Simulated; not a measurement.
Consider the ligand exchange at the Si–N bond: `CN[SiH2]F` + PH₃ → `F[SiH2]P` + CH₃NH₂.

Gas-phase electronic energies from the program, PBE0-D4/def2-TZVP geometries. CCSD(T)/CBS adds triple-zeta CCSD(T) − MP2 to the extrapolated MP2 energy (def2 sets, frozen cores). This one scheme is used for every species. DFT in def2-TZVPP. One conformer a species, not always the lowest.

| level | ΔE (eV) |
| --- | --- |
| PBE-D4 | 0.47 |
| BLYP | 0.57 |

Problem. What does CCSD(T)/CBS give? (Estimate.)

Solution. The calculation gave: +0.60 eV. The listed levels differ from it by -0.13, -0.03 eV.

Problem. What do rigid-rotor, harmonic-oscillator terms from PBE0-D4/def2-TZVP frequencies (298.15 K, 1 bar) make of the CCSD(T)/CBS value? (Estimate.)

Solution. The calculation gave: ΔZPE = +0.07 eV, ΔH = +0.66 eV, ΔS = 15 J/(mol·K), ΔG = +0.62 eV.

Largest T1 diagnostic among the species: 0.013.

At CCSD(T), def2-SVP lies +0.09 eV from the extrapolated value and def2-TZVPP +0.03 eV. From PBE to PBE0 (25 % exact exchange), in def2-TZVPP and without D4, ΔE moves by +0.04 eV.

CCSD(T)/CBS has its own doubt, a few kJ/mol and more with outer-core shells, so smaller differences from it don't rank the levels.

Wall-clock times of runs on species here (4 to 10 atoms): CCSD(T)/def2-SVP single point (4 runs), 0.2 to 6 s each; PBE0-D4/def2-TZVP vibrational analysis (4 runs), 8.5 s to 3.2 min each. They ran on 2 threads of AMD EPYC 7R13 or Arm Neoverse V1 (where recorded). Some hosts were shared, and the program was a development build.
